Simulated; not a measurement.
Cm70+, 26 electrons, occupied as [Ar] 3d8.

Method: scalar-relativistic Kohn-Sham, PBEsol, spin-unpolarised, spherical densities, finite nucleus; Fermi nuclear charge, rms radius 5.8153 fm; computed with a radial shooting solver on a logarithmic mesh with Libxc functionals.

Energy parts (eV):
total: -715115.48
kinetic: 877823.61
electron-nucleus: -1678061.05
Hartree: 93564.20
exchange-correlation: -8442.23

Orbitals (lengths in bohr, moments of r in powers of bohr; <r^-3> diverges for s and p1/2; r(max) is where P^2 peaks; r(90%) holds 90 % of the orbital's charge):
\begin{tabular}{lrrrrrr}
orbital & occ. & eigenvalue (eV) & r(max) & <r^-3> & <r> & r(90%) \\ \hline
1s & 2 & -133692.8 & 0.007513 & - & 0.01281 & 0.0238 \\
2s & 2 & -29377.79 & 0.04513 & - & 0.05355 & 0.0838 \\
2p & 6 & -24946.53 & 0.03900 & 57490 & 0.05042 & 0.0825 \\
3s & 2 & -10826.68 & 0.1263 & - & 0.1351 & 0.198 \\
3p & 6 & -9583.484 & 0.1293 & 15240 & 0.1387 & 0.207 \\
3d & 8 & -8651.522 & 0.1050 & 1649 & 0.1253 & 0.192 \\
4s & 0 & -5493.483 & 0.2617 & - & 0.2622 & 0.370 \\
4p & 0 & -5014.590 & 0.2742 & 5749 & 0.2733 & 0.389 \\
\end{tabular}

The highest occupied level is 3d at -8651.5 eV. The density falls to 0.001 e/bohr^3 at r = 0.48 bohr. Summed over all electrons, <r^2> = 0.3469 bohr^2, which gives a Langevin (diamagnetic) susceptibility term of -0.275 x 10^-6 cm^3/mol.

Cost: the run behind this took 0.08 s of wall time on one thread of Arm Neoverse V2. The host was shared with other jobs.
